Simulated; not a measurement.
Reactions of `CC(=O)C(=N)Br`.

Calculated with an electronic-structure code (gas phase, PBE0-D4/def2-TZVP geometries, no zero-point term in ΔE). CCSD(T)/CBS is the MP2 limit (def2-TZVPP, def2-QZVPP) plus CCSD(T) − MP2 in def2-TZVPP, frozen cores. This one scheme is used for every species. Functionals use def2-TZVPP. def2 core potentials past Kr. For Br, Ge, I, Sc outer-core shells are correlated without core-valence functions, which leaves a few kJ/mol of doubt a bond. Scalar relativity is left out up to krypton. Each species was taken in one conformer, which may not be the lowest. Close contacts that the SMILES don't draw, and that count in the energies: Ge···O 2.15 Å in `CC(=O)[O][Ge]([F])([F])[F]`.

```json
{"reaction": "`CC(=O)C(=N)Br` + `[OH][GeH2][SH]` → `C[S][GeH2][OH]` + `N=C(Br)C=O`", "HF/CBS(def2) (eV)": "0.53", "B2PLYP (eV)": "0.51", "r2SCAN-D4 (eV)": "0.55", "MP2/CBS(def2) (eV)": "0.51", "CCSD(T)/CBS(def2) (eV)": "0.51"}
{"reaction": "`CC(=O)C(=N)Br` + `[NH2][Sc]([OH])[OH]` → `C[O][Sc]([NH2])[OH]` + `N=C(Br)C=O`", "HF/CBS(def2) (eV)": "0.72", "B2PLYP (eV)": "0.80", "r2SCAN-D4 (eV)": "0.86", "MP2/CBS(def2) (eV)": "0.94", "CCSD(T)/CBS(def2) (eV)": "0.87"}
{"reaction": "`CC(=O)C(=N)Br` + HI → `N=C(Br)I` + `CC=O`", "HF/CBS(def2) (eV)": "0.57", "B2PLYP (eV)": "0.44", "r2SCAN-D4 (eV)": "0.49", "MP2/CBS(def2) (eV)": "0.39", "CCSD(T)/CBS(def2) (eV)": "0.46"}
{"reaction": "`CC(=O)C(=N)Br` + `[OH][Ge]([F])([F])[F]` → `CC(=O)[O][Ge]([F])([F])[F]` + `N=CBr`", "HF/CBS(def2) (eV)": "-0.25", "B2PLYP (eV)": "-0.23", "r2SCAN-D4 (eV)": "-0.32", "MP2/CBS(def2) (eV)": "-0.12", "CCSD(T)/CBS(def2) (eV)": "-0.18"}
{"reaction": "`CC(=O)C(=N)Br` + H₂O → `CC(=O)O` + `N=CBr`", "HF/CBS(def2) (eV)": "-0.57", "B2PLYP (eV)": "-0.37", "r2SCAN-D4 (eV)": "-0.36", "MP2/CBS(def2) (eV)": "-0.17", "CCSD(T)/CBS(def2) (eV)": "-0.23"}
{"reaction": "`CC(=O)C(=N)Br` + H₂ → `N=CBr` + `CC=O`", "HF/CBS(def2) (eV)": "-0.52", "B2PLYP (eV)": "-0.22", "r2SCAN-D4 (eV)": "-0.06", "MP2/CBS(def2) (eV)": "-0.06", "CCSD(T)/CBS(def2) (eV)": "-0.14"}
```

Largest T1 diagnostic: 0.016, for `[NH2][Sc]([OH])[OH]`.

Wall times of runs on species here (2 to 11 atoms): CCSD(T)/def2-QZVPP single point (3 runs), 0.15 to 2.6 s each on 2 threads; PBE0-D4/def2-TZVP vibrational analysis (14 runs), 0.15 s to 3.8 min each on 2 to 4 threads, plus one NVIDIA H100 GPU for 2 of the runs. They ran on various AMD EPYC, Arm Neoverse and Intel Xeon processors (where recorded). Some hosts and some GPUs were shared, so the times are rough. The program was a development build.
